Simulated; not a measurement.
The same redistribution along the group Mg, Zn, Cd.

Gas-phase electronic energies from the program, PBE0-D4/def2-TZVP geometries. CCSD(T)/CBS is the MP2 limit (def2-TZVPP, def2-QZVPP) plus CCSD(T) − MP2 in def2-TZVPP, frozen cores. DFT in def2-TZVPP. B3LYP here is the variant with VWN-RPA as its local correlation; programs differ in this. Elements past krypton have def2 core potentials. For Cd, Mg outer-core shells are correlated without core-valence functions, which leaves a few kJ/mol of doubt a bond. Scalar relativity is left out up to krypton. One conformer a species, not always the lowest.

| reaction | B2PLYP (eV) | B3LYP-D4 (eV) | PBE-D4 (eV) | HF/CBS(def2) (eV) |
| --- | --- | --- | --- | --- |
| `C[CH2][Mg][Cl]` + `C[SiH](C)[AlH][NH2]` → `C[CH2][Mg][NH2]` + `C[SiH](C)[AlH][Cl]` | 0.82 | 0.82 | 0.79 | 0.92 |
| `C[CH2][Zn][Cl]` + `C[SiH](C)[AlH][NH2]` → `C[CH2][Zn][NH2]` + `C[SiH](C)[AlH][Cl]` | 0.59 | 0.61 | 0.54 | 0.79 |
| `C[CH2][Cd][Cl]` + `C[SiH](C)[AlH][NH2]` → `C[CH2][Cd][NH2]` + `C[SiH](C)[AlH][Cl]` | 0.76 | 0.78 | 0.70 | 0.99 |

(1) Give the CCSD(T)/CBS values in the same order. (Best estimate.)

Largest T1 diagnostic: 0.014, for `C[CH2][Zn][NH2]`.

Results:

(1) The program gave: 0.79, 0.60, 0.75 eV.

Wall times of runs on species here (9 to 15 atoms): PBE-D4/def2-TZVPP single point (8 runs), 1.6 to 3.8 s each; CCSD(T)/def2-TZVPP single point (6 runs), 63 s to 21 min each. They ran on 4 threads of various Arm Neoverse and Intel Xeon processors. The hosts were shared, so the times are rough. The program was a development build.
